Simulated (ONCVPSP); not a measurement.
# Logarithmic derivatives: berkelium (Bk), ONCV

```
Element                 : Bk
Generator               : ONCVPSP 4.0.1
Type                    : optimised norm-conserving Vanderbilt (ONCV)
Functional              : PBE
Relativity              : scalar-relativistic
Frozen core             : [Xe] 4f14 5d10 5f8
Valence charge          : 11
Reference configuration : 6s2 6p6 6d1 7s2
Partial waves           : 6s+7s: rc 2.35 bohr, ncon 3, nbas 7, qcut 6.7 1/bohr, 2 projectors; 6p: rc 1.90 bohr, ncon 5, nbas 9, qcut 5.2 1/bohr, 2 projectors, debl 1.3 Ha; 6d: rc 4.00 bohr, ncon 4, nbas 9, qcut 3.6 1/bohr, 2 projectors, debl 3.1 Ha
Local potential         : polynomial inside 1.35 bohr (lpopt 5, dvloc0 -1 Ha)
Core correction         : polynomial model core, fcfact 0.35
```

The phase is arctan(r·R′/R) of the radial function R(r), unwrapped; energies in Ha, scanned from -4 to 5 Ha. A pole is an energy at which the radial function vanishes at the test radius. The pseudo phase is shifted by a multiple of π to meet the all-electron one at the reference energy, and phase errors are pseudo minus all-electron; the curves can meet again beyond the range given. Levels narrower than the energy grid can be missing from the lists of poles.

Task: For each channel, where are the poles, and over which energies does the pseudopotential scatter like the atom?

Result:

```tsv
channel	radius (bohr)	reference energy (Ha)	poles, all-electron	poles, pseudo	unbroken range about the reference energy with phases within 0.05 rad	phase error 1 Ha above the reference energy (rad)
s	2.39	-0.17	-2.02, 2.73	-2.25, -2.02, 2.70	-2.2 to 4.6	-0.000
p	1.93	-0.98	0.26	0.26, 3.54	below 2.7	-0.000
d	4.07	-0.07	0.05, 1.37, 3.56	0.05, 1.52, 3.62	below 0.2	+0.018
```

Note: ghosts flagged at negative energy: s at -61.0 eV; GHOST(+) flagged for d at 40.7 eV, p at 94.9 eV. A true bound ghost makes a file unfit for plane-wave use.

Phases in the p channel:

| E (Ha) | all-electron | pseudo |
| --- | --- | --- |
| -3.98 | 1.271 | 1.270 |
| -3.50 | 1.223 | 1.222 |
| -3.02 | 1.146 | 1.146 |
| -2.54 | 1.003 | 1.002 |
| -2.06 | 0.654 | 0.654 |
| -1.58 | -0.294 | -0.294 |
| -1.10 | -1.089 | -1.089 |
| -0.62 | -1.371 | -1.371 |
| -0.14 | -1.502 | -1.502 |
| 0.34 | -1.583 | -1.583 |
| 0.82 | -1.648 | -1.648 |
| 1.30 | -1.709 | -1.709 |
| 1.78 | -1.780 | -1.782 |
| 2.26 | -1.881 | -1.888 |
| 2.74 | -2.059 | -2.106 |
| 3.22 | -2.480 | -3.099 |
| 3.70 | -3.427 | -5.194 |
| 4.18 | -4.094 | -6.805 |
| 4.66 | -4.348 | -7.371 |

Time and hardware: the ONCVPSP run behind this needed 4.5 s (wall time) on one thread (processor not recorded).
